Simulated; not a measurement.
Reactions of C2H6GeSi, SMILES `C#C[SiH2][GeH3]`.

Isolated molecules relaxed with PBE0-D4/def2-TZVP; ΔE leaves out vibrations. CBS: MP2 limit from def2 TZ/QZ plus the TZ coupled-cluster correction, frozen cores. This one scheme is used for every species. For Ga, Ge outer-core shells are correlated without core-valence functions, which leaves a few kJ/mol of doubt a bond. Scalar relativity is left out up to krypton. Each species was taken in one conformer, which may not be the lowest. Close contacts that the SMILES don't draw, and that count in the energies: Ga···O 2.32 Å in `C[CH](O)[GaH2]`; O···Ga 2.40 Å in `C[CH]([GaH2])O[SiH2][GeH3]`.

Question: Order these by ΔE at CCSD(T)/CBS, lowest first. (An estimate is asked.)
A. `C#C[SiH2][GeH3]` + `[NH2][AlH2]` → `[AlH2][NH][SiH2][GeH3]` + acetylene
B. `C#C[SiH2][GeH3]` + `CN[SiH2]O` → `C[N]([GeH3])[SiH2]O` + `C#C[SiH3]`
C. `C#C[SiH2][GeH3]` + `C[CH](O)[GaH2]` → `C[CH]([GaH2])O[SiH2][GeH3]` + acetylene
D. `C#C[SiH2][GeH3]` + H₂O → `O[SiH2][GeH3]` + acetylene
E. `C#C[SiH2][GeH3]` + CH₃SH → `CS[SiH2][GeH3]` + acetylene
F. `C#C[SiH2][GeH3]` + `CC(N)=O` → `C#CNC(C)=O` + `[SiH3][GeH3]`
G. `C#C[SiH2][GeH3]` + `CO[SiH](O)F` → `O[SiH2][GeH3]` + `C#C[SiH](F)OC`
H. `C#C[SiH2][GeH3]` + PH₃ → `C#C[SiH2]P` + GeH₄

Answer: C (-11.6 kcal/mol), D (-9.4 kcal/mol), E (-5.2 kcal/mol), A (-3.2 kcal/mol), H (-0.8 kcal/mol), B (+1.8 kcal/mol), G (+8.1 kcal/mol), F (+25.0 kcal/mol).

Largest T1 diagnostic: 0.015, for `C#CNC(C)=O`.

Wall-clock times of runs on species here (3 to 17 atoms): PBE0-D4/def2-TZVP relaxation (21 runs), 0.8 to 89 s each on 2 to 4 threads, plus one NVIDIA H100 GPU for 3 of the runs; PBE0-D4/def2-TZVP vibrational analysis (18 runs), 0.8 s to 3.3 min each on 2 to 4 threads, plus one NVIDIA H100 GPU for one of the runs. They ran on various AMD EPYC, Arm Neoverse and Intel Xeon processors (where recorded). Some hosts and some GPUs were shared with other jobs. The program was a development build.
